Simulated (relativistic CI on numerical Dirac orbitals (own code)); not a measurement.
Method of calculation: Dirac-Coulomb-Breit CI, separate exchange-only KLI orbitals for each configuration, QED by a radiative potential, unscaled Slater integrals (own radial code, finite nucleus).

The strongest absorption lines from the ground level of an ion, among the configurations computed and to levels below about 56700 eV (vacuum wavelength in nm, gf): 0.02202 (0.015), 0.02240 (0.022), 0.02389 (0.031), 0.02482 (0.059), 0.02927 (0.073), 0.03297 (0.27), 0.07734 (0.67), 9.1751 (0.0018).

Which ion is it?
A. Og¹¹⁵⁺
B. Og¹¹⁷⁺
C. Og¹¹³⁺
D. Mt¹⁰⁶⁺

A. Og¹¹⁵⁺ has 3 electrons and the ground level 2s 2S_1/2; the strongest line goes to 2p 2P°_3/2. The pattern of lines fixes the number of electrons, and along that sequence the line energies rise steadily with the charge (about as its square where n changes within one kind of shell, about linearly where n is kept but much faster in heavy ions where fine structure, which grows about as Z⁴, sets the gap, and irregularly where shells cross), which fixes Z. Configurations outside the model, such as inner-shell arrays, can give stronger lines. At this charge energies of transitions that change n are usually good to better than 1 %, and those within a shell (Δn = 0) to a few per cent.

Cost: the run behind this needed 0.78 s of wall time on one thread (processor not recorded).
